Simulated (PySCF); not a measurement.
Spinor energies of Md⁹¹⁺ (mendelevium, charge +91)

Start: [Ne]. Calculated with PySCF 2.14 in an uncontracted even-tempered set (16 s from 23 bohr⁻², ratio 2.6; 14 p from 30 bohr⁻², ratio 2.6; 6 d from 31 bohr⁻², ratio 2.8; 3 f from 630 bohr⁻², ratio 2.8): generalised Hartree-Fock with the X2C-1e Hamiltonian and a Gaussian nucleus; spin-orbit coupling (SO) screened by Boettger's factors.

```json
{"spinor shell": "1s1/2", "electrons": "2", "ε, screened SO (eV)": "-156680.6", "weight of nominal j (screened SO)": "1.000", "rms radius, screened SO (bohr)": "0.0131"}
{"spinor shell": "2s1/2", "electrons": "2", "ε, screened SO (eV)": "-38191.6", "weight of nominal j (screened SO)": "1.000", "rms radius, screened SO (bohr)": "0.0527"}
{"spinor shell": "2p1/2", "electrons": "2", "ε, screened SO (eV)": "-37388.6", "weight of nominal j (screened SO)": "1.000", "rms radius, screened SO (bohr)": "0.0436"}
{"spinor shell": "2p3/2", "electrons": "4", "ε, screened SO (eV)": "-31060.1", "weight of nominal j (screened SO)": "1.000", "rms radius, screened SO (bohr)": "0.0539"}
```

```json
{"quantity": "E (hartree)", "screened SO": "-22687.61884"}
{"quantity": "M_J", "screened SO": "0"}
{"quantity": "⟨J²⟩", "screened SO": "0.000"}
{"quantity": "⟨L²⟩", "screened SO": "0.155"}
{"quantity": "⟨S²⟩", "screened SO": "0.155"}
```

Breit and QED terms are absent; they matter most for the inner s and p1/2 levels.

Densities and radii are taken from the X2C orbitals without a picture-change correction, which distorts them close to the nucleus.
